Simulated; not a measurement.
All-electron atom: W2+ in [Kr] 4d10 4f14 5s1.5 5p6 5d4 5f0.5 (fractional occupations, a model configuration). Method: scalar-relativistic Kohn-Sham, Wu-Cohen GGA, spin-polarised, spherical densities, finite nucleus; open shells are filled with parallel spins first (spin-orbit coupling, left out, can overturn this in heavy ions); Fermi nuclear charge, rms radius 5.3658 fm; computed with a radial shooting solver on a logarithmic mesh with Libxc functionals.

Unscreened Slater integrals over Kohn-Sham orbitals (eV). They are taken over the spin-up orbitals. Empty in this configuration: 6s.

integral,value
"F0(5f,5f)",4.2385
"F2(5f,5f)",2.2264
"F4(5f,5f)",1.4530
"F6(5f,5f)",1.0639
"F0(5f,5d)",5.4447
"F2(5f,5d)",1.1327
"F4(5f,5d)",0.48973
"G1(5f,5d)",0.67466
"G3(5f,5d)",0.39890
"G5(5f,5d)",0.27700
"F0(5f,4f)",5.5425
"F2(5f,4f)",0.21928
"F4(5f,4f)",0.053123
"F6(5f,4f)",0.029330
"G0(5f,4f)",0.046066
"G2(5f,4f)",0.043696
"G4(5f,4f)",0.030938
"G6(5f,4f)",0.023160
"F0(5f,5p)",5.4970
"F2(5f,5p)",0.64641
"G2(5f,5p)",0.13079
"G4(5f,5p)",0.088486
"F0(5f,6s)",5.3044
"G3(5f,6s)",0.97384
"F0(5d,5d)",13.866
"F2(5d,5d)",7.2273
"F4(5d,5d)",4.7726
"F0(5d,4f)",17.879
"F2(5d,4f)",4.1390
"F4(5d,4f)",1.9448
"G1(5d,4f)",1.6057
"G3(5d,4f)",1.3928
"G5(5d,4f)",1.0836
"F0(5d,5p)",15.990
"F2(5d,5p)",7.7673
"G1(5d,5p)",9.1768
"G3(5d,5p)",5.6615
"F0(5d,6s)",10.627
"G2(5d,6s)",2.9586
"F0(4f,4f)",41.339
"F2(4f,4f)",19.941
"F4(4f,4f)",12.572
"F6(4f,4f)",9.0620
"F0(4f,5p)",24.166
"F2(4f,5p)",7.7410
"G2(4f,5p)",3.4442
"G4(4f,5p)",2.7715
"F0(4f,6s)",12.116
"G3(4f,6s)",0.43308
"F0(5p,5p)",19.774
"F2(5p,5p)",10.666
"F0(5p,6s)",11.346
"G1(5p,6s)",1.0047
"F0(6s,6s)",9.2546

Derived for the open shells (J is the average intra-shell exchange parameter used in DFT+U). 5d: Racah B = F2/49 - 5 F4/441 = 0.09338 eV, C = 35 F4/441 = 0.3788 eV, C/B = 4.06, F4/F2 = 0.660, J = (F2 + F4)/14 = 0.8571 eV. 5f: F4/F2 = 0.653, F6/F2 = 0.478, J = (286 F2 + 195 F4 + 250 F6)/6435 = 0.1843 eV.

The run behind this took 0.47 s on one thread (processor not recorded).
